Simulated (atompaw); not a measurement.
## protactinium: PAW (atompaw) pseudisation with PBE, scalar-relativistic reference atom.

atompaw 4.2.0.5 input, output lines left out:

```
Pa 91
GGA-PBE scalarrelativistic loggrid 2001 logderivrange -4 5 226
7 7 6 5 0 0
7 0 1
7 1 1
6 2 1
5 3 2
0 0 0
c
c
c
c
c
c
v
c
c
c
c
v
v
c
c
c
v
c
v
3
3.00 2.40 2.85 2.80
y
0.5
n
n
y
0.4
n
y
0.2
n
custom polynom gramschmidtortho besselshape
4 0.5 troulliermartins
3.00
1.90
2.45
3.00
3.00
3.00
3.00
3.00
```

Poles of the logarithmic derivatives, all-electron (AE) and pseudo (PS). s: poles at -3.4, 2.5 (AE) and -2.5, 2.6 (PS) Ry. p: poles at -1.5, 4.3 (AE) and -1.5, 3.4 (PS) Ry. d: poles at 0.8 (AE) and 0.8 (PS) Ry. f: poles at -0.1, 3.9 (AE) and -0.1, 4.7 (PS) Ry. Test radius 3.01 bohr.

- Cutoffs needed: 12 Ry and 21 Ry (the cutoffs (Ry, on a coarse ladder) from which the occupation-weighted sum of valence levels, in a spherical-Bessel basis at the reference potential, stays within 10 and 1 mRy of its value at 400 Ry)
- Ghost test: ghost state, extra bound levels that the all-electron valence spectrum of the same l lacks: s at -34.1 eV; a true bound ghost makes a file unfit for plane-wave use (spherical-Bessel basis up to 400 Ry, 20 bohr box)
- Lowest eigenvalue of the overlap operator: 0.01 (s channel)
- Overlap eigenvalues printed by atompaw (projector basis): 0.0803, 0.0958, 0.714, 6.12, 10.8, 15.5, 121, 647
- Share of each valence orbital outside the PAW sphere: 7s 78 %, 6p 5 %, 7p 95 %, 6d 48 %, 5f 6 %

Timing: the atompaw run behind this needed 19 s (wall time) on one thread (processor not recorded).
